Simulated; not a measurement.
The dubnium ion Db6+, 99 electrons, occupied as [Rn] 5f13. Calculated with a radial shooting solver on a logarithmic mesh with Libxc functionals: Dirac Kohn-Sham, PBEsol, spin-unpolarised, spherical densities, finite nucleus; open shells are shared between the two j in proportion to 2j + 1; Fermi nuclear charge, rms radius 5.96 fm (estimated from 0.836 A^(1/3) + 0.57 fm).

Normalised radial functions P(r) = r R(r) (large component), r in bohr:

| r | 5d3/2 | 5f7/2 |
|---|---|---|
| 0.001167 | 0.0002 | 0.0000 |
| 0.001569 | 0.0005 | 0.0000 |
| 0.002109 | 0.0009 | 0.0000 |
| 0.002836 | 0.0016 | 0.0000 |
| 0.003844 | 0.0032 | 0.0000 |
| 0.005168 | 0.0062 | 0.0000 |
| 0.006948 | 0.0121 | 0.0001 |
| 0.009341 | 0.0235 | 0.0002 |
| 0.01266 | 0.0462 | 0.0007 |
| 0.01702 | 0.0871 | 0.0021 |
| 0.02288 | 0.1578 | 0.0057 |
| 0.03077 | 0.2686 | 0.0151 |
| 0.0417 | 0.4210 | 0.0387 |
| 0.05606 | 0.5648 | 0.0895 |
| 0.07537 | 0.5990 | 0.1872 |
| 0.1013 | 0.3805 | 0.3434 |
| 0.1373 | -0.1540 | 0.5350 |
| 0.1846 | -0.7143 | 0.6431 |
| 0.2482 | -0.7793 | 0.5086 |
| 0.3338 | -0.0573 | 0.0431 |
| 0.4487 | 0.9790 | -0.6054 |
| 0.6081 | 1.4553 | -1.0919 |
| 0.8176 | 1.1045 | -1.1394 |
| 1.099 | 0.5077 | -0.8525 |
| 1.478 | 0.1402 | -0.4777 |
| 2.003 | 0.0198 | -0.1874 |
| 2.693 | 0.0013 | -0.0490 |
| 3.621 | 0.0000 | -0.0071 |
| 4.868 | 0.0000 | -0.0005 |

5d3/2: eigenvalue -267.02 eV, 2 radial nodes at r = 0.127, 0.339 bohr, <r> = 0.658 bohr, 90 % of the charge inside 0.952 bohr. 5f7/2: eigenvalue -95.122 eV, 1 radial node at r = 0.341 bohr, <r> = 0.879 bohr, 90 % of the charge inside 1.35 bohr.

The run behind this needed 0.27 s (wall time) on one thread (processor not recorded).
